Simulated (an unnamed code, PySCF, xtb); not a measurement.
Reaction 2 R1 → P1, each structure at its B3LYP-D3(BJ)/def2-TZVP stationary point, reached from a drawn start (curvature not checked).
R1, H2 (SMILES [H][H]) (charge 0, multiplicity 1):
```xyz
2

H      0.0000     0.0000     0.3720
H      0.0000     0.0000    -0.3720
```
P1, H4 (SMILES [H][H].[H][H]) (charge 0, multiplicity 1):
```xyz
4

H     -0.37195    -1.90540     0.00000
H      0.37195    -1.90540     0.00000
H     -0.37195     1.90540     0.00000
H      0.37195     1.90540     0.00000
```

```tsv
level	reaction energy (meV)	minus CCSD(T)/aug-cc-pVQZ
GFN1-xTB	-1.3	0.1
GFN2-xTB	-0.1	1.3
HF/aug-cc-pVTZ	1.3	2.7
HF/aug-cc-pVQZ	1.4	2.8
SVWN5/def2-TZVPPD	-3.9	-2.5
PBE/def2-TZVPPD	-2.4	-1.0
PBE-D3(BJ)/def2-TZVPPD	-4.5	-3.2
PBE-D4/def2-TZVPPD	-4.5	-3.1
BLYP-D3(BJ)/def2-TZVPPD	1.8	3.2
BLYP-D4/def2-TZVPPD	2.0	3.4
revPBE/def2-TZVPPD	-0.8	0.5
revPBE-D3(BJ)/def2-TZVPPD	-4.0	-2.6
revPBE-D4/def2-TZVPPD	-3.8	-2.4
r2SCAN/def2-TZVPPD	3.6	5.0
r2SCAN-D3(BJ)/def2-TZVPPD	2.3	3.7
r2SCAN-D4/def2-TZVPPD	2.4	3.8
B97M-V/def2-TZVPPD	-2.1	-0.7
B3LYP/def2-TZVPPD	3.1	4.5
B3LYP-D3(BJ)/def2-TZVPPD	0.3	1.7
B3LYP-D4/def2-TZVPPD	0.5	1.9
PBE0-D3(BJ)/def2-TZVPPD	-3.5	-2.1
PBE0-D4/def2-TZVPPD	-3.3	-2.0
BHLYP/def2-TZVPPD	1.9	3.3
BHLYP-D3(BJ)/def2-TZVPPD	-0.3	1.0
BHLYP-D4/def2-TZVPPD	-0.2	1.1
M06-2X/def2-TZVPPD	-4.2	-2.8
CAM-B3LYP/def2-TZVPPD	1.3	2.7
CAM-B3LYP-D3(BJ)/def2-TZVPPD	-0.8	0.6
CAM-B3LYP-D4/def2-TZVPPD	-0.8	0.6
B2PLYP/def2-TZVPPD	1.6	3.0
MP2/aug-cc-pVDZ	-1.0	0.4
MP2/aug-cc-pVTZ	-1.2	0.2
SCS-MP2/aug-cc-pVDZ	-0.7	0.7
SCS-MP2/aug-cc-pVTZ	-0.7	0.7
SCS-MP2/aug-cc-pVQZ	-0.6	0.8
CCSD/aug-cc-pVDZ	-1.2	0.2
CCSD/aug-cc-pVQZ	-1.1	0.3
CCSD(T)/aug-cc-pVDZ	-1.4	0.0
CCSD(T)/aug-cc-pVTZ	-1.5	-0.1
CCSD(T)/aug-cc-pVQZ	-1.4	0.0
```

 The comparison column counts from a level with limits of its own.

P less R. No zero-point or thermal terms. One arrangement of each flexible species, with no search for the lowest. No counterpoise correction.

Codes used: unnamed code (Gaussian orbitals); PySCF for M06-2X and the D3/D4 terms; xtb for the GFN methods. No computed number here is a measurement.

The unnamed code is a program for electronic structure.
